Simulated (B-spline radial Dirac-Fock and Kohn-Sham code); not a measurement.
## Neutral seaborgium: differential elastic cross section for electrons at 200 eV

Model: relativistic (Dirac) partial waves in the static field of the Dirac-Fock atom with Furness-McCarthy exchange, without polarisation or absorption potentials. Program: a B-spline atomic structure program. Below a few hundred eV the neglected polarisation potential matters, most of all at small angles.

| θ (°) | dσ/dΩ (Å²/sr) | Sherman function |
| --- | --- | --- |
| 0 | 28.0 | 0.000 |
| 1 | 27.7 | 0.001 |
| 2 | 26.9 | 0.001 |
| 3 | 25.5 | 0.002 |
| 5 | 21.7 | 0.003 |
| 7 | 17.0 | 0.004 |
| 10 | 10.3 | 0.006 |
| 15 | 3.14 | 0.004 |
| 20 | 0.621 | -0.061 |
| 25 | 0.181 | -0.318 |
| 30 | 0.227 | -0.193 |
| 40 | 0.212 | 0.132 |
| 50 | 0.120 | 0.536 |
| 60 | 0.0740 | 0.417 |
| 70 | 0.0519 | -0.545 |
| 80 | 0.163 | -0.360 |
| 90 | 0.306 | -0.147 |
| 100 | 0.234 | -0.051 |
| 110 | 0.0484 | 0.225 |
| 120 | 0.0651 | 0.226 |
| 130 | 0.216 | 0.039 |
| 140 | 0.166 | 0.002 |
| 150 | 0.0208 | -0.398 |
| 160 | 0.286 | -0.051 |
| 170 | 0.970 | -0.012 |
| 180 | 1.36 | 0.000 |

The total elastic cross section is 4.71 Å², the first transport cross section 2.28 Å² and the second, weighted with (3/2) sin²θ, 2.03 Å². The mean deflection is ⟨1 − cos θ⟩ = 0.485, and 25 % of the collisions scatter beyond 90°.

On this grid of angles the cross section has minima near 25°, 70°, 110°, 150°, from interference among the few low partial waves with large phase shifts.

Values without a named source are computed, but for edge energies of neutral atoms, which are taken from tables.
